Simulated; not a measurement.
Results of a calculation; reference values are marked as such.
Problem. The mean radii <r> (bohr) of the occupied orbitals of an atom or ion are listed with their occupations. Code: a radial shooting solver on a logarithmic mesh with Libxc functionals. Model: Dirac Kohn-Sham, PBE, spin-unpolarised, spherical densities, finite nucleus; Fermi nuclear charge, rms radius of each element as measured or else 0.836 A^(1/3) + 0.57 fm.

| orbital | occ. | <r> |
|---|---|---|
| 1s1/2 | 2 | 0.01082 |

Name the element and its charge. Open shells, if any, are shared by 2j + 1.

Solution. Z = 106, seaborgium, charge +104: Sg104+ in [He]. The 1s radius gives Z: for a bare nucleus <r> = (2 gamma + 1)/(2Z) with gamma = sqrt(1 - (Z/c)^2), 0.0107 bohr for Z = 106, and screening makes it slightly larger (0.01082 here). The occupations add up to 2, and the charge is Z minus that.

Timing: the calculation behind this took 0.01 s of wall time on one thread (processor not recorded).
